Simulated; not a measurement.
Saddle point of CH$_{4}$BFO, singlet (CH₄BFO ([CH3][O][BH][F]) → CH₃BO ([BH]1[CH2][O]1) + HF; bonds formed: B1–C4, F2–H5; bonds broken: B1–F2, C4–H5), PBE0-D4/def2-TZVP structure:

B1  (-0.310, -0.765, 0.189)
F2  (-0.212, -0.803, -1.531)
O3  (-1.088, 0.219, 0.687)
C4  (0.229, 0.745, 0.317)
H5  (0.411, -0.084, -0.982)
H6  (-0.037, -1.859, 0.546)
H7  (0.134, 1.573, -0.387)
H8  (0.873, 0.974, 1.162)
(Å)

Energies are electronic, without zero-point energy. Barriers and step energies count from the start structure reached by relaxing down the imaginary mode; all methods use the PBE0-D4 structures, on which another method's saddle can fall below an end. Computed with an electronic-structure code (basis: def2-TZVPP, with def2-QZVPP for the basis limit); correlated methods freeze the cores. B3LYP uses VWN-RPA correlation. Extrapolation: Hartree–Fock as exp(−7.88 √X), correlation as X^−2.97.

| method | barrier (kcal/mol) | step energy (kcal/mol) |
| --- | --- | --- |
| SPW92 | 75.44 | 70.51 |
| PBE-D4 | 78.90 | 66.04 |
| BLYP-D4 | 85.99 | 68.53 |
| r2SCAN-D4 | 84.66 | 70.55 |
| B97M-V | ? | 71.33 |
| PBE0-D4 | 85.28 | 69.81 |
| B3LYP-D4 | 90.60 | 71.73 |
| r2SCAN0-D4 | 88.86 | 72.84 |
| BHLYP-D4 | ? | 76.78 |
| CAM-B3LYP-D4 | 91.80 | 73.84 |
| wB97X-V | 88.75 | 71.31 |
| wB97M-V | ? | 70.76 |
| B2PLYP | 90.95 | 71.57 |
| PBE-QIDH | 89.34 | 71.97 |
| RPA on PBE | 89.04 | 69.43 |
| HF | 111.76 | 81.02 |
| MP2 | 88.42 | 69.98 |
| CCSD | 94.15 | 72.46 |
| CCSD(T) | 90.56 | 70.86 |

Q: Fill in the withheld barriers. (An estimate is asked for; the value comes from the calculation.)

A: Computed: B97M-V 89.06; wB97M-V 87.71; BHLYP-D4 98.42 kcal/mol. Each is the energy of the saddle less that of the start structure, by the same method.

For comparison, the barrier by CCSD(T) at an estimated basis limit (MP2 extrapolated from triple and quadruple zeta, plus CCSD(T) − MP2 in triple zeta) is 90.64 kcal/mol.

T1 diagnostic: at most 0.015.

Labels in which every atom is bracketed show which atoms are joined, not bond orders.

For scale, one of the runs: CCSD(T)/def2-TZVPP, 180 basis functions, launched by `dft run in.yaml --threads 2 --pin off --events-out ev --progress --plain --max-ram 4352MiB`. Time: 51 s of wall clock on 2 CPU threads; the host was shared. Peak host memory: 1.9 GiB.
